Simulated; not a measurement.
The numbers below are computed, except where a source is named.
Br, 35 electrons, occupied as [Ar] 3d10 4p5 4d2 (not the ground configuration). Code: a radial shooting solver on a logarithmic mesh with Libxc functionals. Model: scalar-relativistic Kohn-Sham, r2SCAN, spin-unpolarised, spherical densities, finite nucleus; meta-GGA in the generalised Kohn-Sham scheme; Fermi nuclear charge, rms radius 4.1629 fm.

Normalised radial functions P(r) = r R(r), r in bohr:

| r | 3s |
|---|---|
| 0.003112 | 0.1578 |
| 0.003623 | 0.1794 |
| 0.004218 | 0.2032 |
| 0.00491 | 0.2294 |
| 0.005762 | 0.2593 |
| 0.006708 | 0.2897 |
| 0.00781 | 0.3217 |
| 0.009165 | 0.3561 |
| 0.01067 | 0.3886 |
| 0.01242 | 0.4192 |
| 0.01458 | 0.4474 |
| 0.01697 | 0.4675 |
| 0.01975 | 0.4780 |
| 0.023 | 0.4750 |
| 0.02699 | 0.4526 |
| 0.03142 | 0.4085 |
| 0.03658 | 0.3378 |
| 0.04292 | 0.2316 |
| 0.04997 | 0.0992 |
| 0.05817 | -0.0612 |
| 0.06826 | -0.2525 |
| 0.07947 | -0.4413 |
| 0.09251 | -0.6166 |
| 0.1077 | -0.7527 |
| 0.1264 | -0.8213 |
| 0.1471 | -0.7865 |
| 0.1713 | -0.6347 |
| 0.201 | -0.3450 |
| 0.234 | 0.0338 |
| 0.2724 | 0.4697 |
| 0.3197 | 0.9197 |
| 0.3722 | 1.2655 |
| 0.4333 | 1.4719 |
| 0.5044 | 1.5098 |
| 0.5919 | 1.3788 |
| 0.6891 | 1.1381 |
| 0.8022 | 0.8466 |
| 0.9414 | 0.5504 |
| 1.096 | 0.3234 |
| 1.276 | 0.1668 |
| 1.497 | 0.0717 |
| 1.743 | 0.0276 |
| 2.029 | 0.0089 |
| 2.362 | 0.0023 |
| 2.772 | 0.0004 |
| 3.227 | 0.0001 |
| 3.757 | 0.0000 |
| 4.409 | 0.0000 |
| 5.133 | 0.0000 |
| 5.975 | 0.0000 |
| 7.012 | 0.0000 |
| 8.163 | 0.0000 |
| 9.503 | 0.0000 |
| 11.06 | 0.0000 |
| 12.98 | 0.0000 |
| 15.11 | 0.0000 |
| 17.59 | 0.0000 |
| 20.65 | 0.0000 |
| 24.04 | 0.0000 |

3s: eigenvalue -258.06 eV, 2 radial nodes at r = 0.0550, 0.231 bohr, <r> = 0.550 bohr, 90 % of the charge inside 0.818 bohr.

Timing: the run behind this took 0.14 s of wall time on one thread of Arm Neoverse N1. The host was shared with other jobs, which can slow a run.
